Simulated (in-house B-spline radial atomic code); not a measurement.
Inner levels of fermium as electrons are removed. A shift is the extra binding of the orbital against the neutral atom ([Rn] 5f12 7s2). The density at the nucleus is averaged over the nuclear charge. Computed with a radial B-spline atomic code at the basis-set limit: Dirac-Hartree-Fock, average of the configuration, finite nuclei.

| ion | configuration | shift of 4p3/2 (eV) | shift of 1s1/2 (eV) | shift of 3s1/2 (eV) | radius of 4p3/2 (bohr) | radius of 1s1/2 (bohr) | radius of 3s1/2 (bohr) | Σ<r²> (bohr²) | change of density at nucleus (bohr⁻³) |
| --- | --- | --- | --- | --- | --- | --- | --- | --- | --- |
| Fm31+ | [Xe] 4f14 5d1 | 876.71 | 926.03 | 911.41 | 0.31058 | 0.012005 | 0.12916 | 7.1076 | 1493.2 |
| Fm32+ | [Xe] 4f14 | 920.31 | 975.25 | 958.31 | 0.31031 | 0.012005 | 0.12915 | 6.6113 | 2224.2 |
| Fm33+ | [Kr] 4d10 4f14 5s2 5p5 | 966.56 | 1030.99 | 1008.42 | 0.31041 | 0.012005 | 0.12913 | 6.1899 | 2343.2 |
| Fm34+ | [Kr] 4d10 4f14 5s2 5p4 | 1013.24 | 1087.48 | 1059.09 | 0.31009 | 0.012005 | 0.12912 | 5.7776 | 2458.2 |
| Fm35+ | [Kr] 4d10 4f14 5s2 5p3 | 1060.36 | 1144.71 | 1110.32 | 0.30977 | 0.012005 | 0.1291 | 5.374 | 2568.7 |
| Fm36+ | [Kr] 4d10 4f14 5s2 5p2 | 1107.91 | 1202.69 | 1162.11 | 0.30944 | 0.012005 | 0.12908 | 4.9789 | 2674.7 |
| Fm37+ | [Kr] 4d10 4f14 5s2 5p1 | 1155.88 | 1261.4 | 1214.44 | 0.30909 | 0.012005 | 0.12907 | 4.5919 | 2775.7 |
| Fm38+ | [Kr] 4d10 4f14 5s2 | 1204.27 | 1320.85 | 1267.33 | 0.30875 | 0.012005 | 0.12905 | 4.2129 | 2871.8 |

Timing: 9 timed runs behind this took 0.78 to 2.6 s of wall time each (median 1.2 s), on one thread (processor not recorded).
